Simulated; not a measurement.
A geometry optimisation was started from the structure below. GeH2, multiplicity 1.

```xyz
3

Ge     0.0103     0.5774     0.0055
H     -1.2633    -0.2854     0.0205
H      1.2531    -0.2920    -0.0260
```
Charge 0, spin multiplicity 1.

Q: Does this structure survive relaxation with B3LYP (VWN5)/def2-TZVP, unrestricted, and what comes out?

A: After 5 energy evaluations the energy has fallen by 7.23 kcal/mol and the intended bonds are there. The end point (C2v): minimum.

Final geometry:
```xyz
3

Ge     0.0046     0.7496     0.0073
H     -1.1400    -0.3681     0.0174
H      1.1355    -0.3815    -0.0247
```

No other multiplicity that converged ends lower. At the end point <S²> = 0.00. Bonds are judged by distance (1.2 times the sum of covalent radii, 1.32 for bridging hydrogen, 1.5 where pieces are held stiffly; atoms across a flat four-ring of two O, N, S or halogen bridges, and doubly bridged s-block atoms, are not joined).
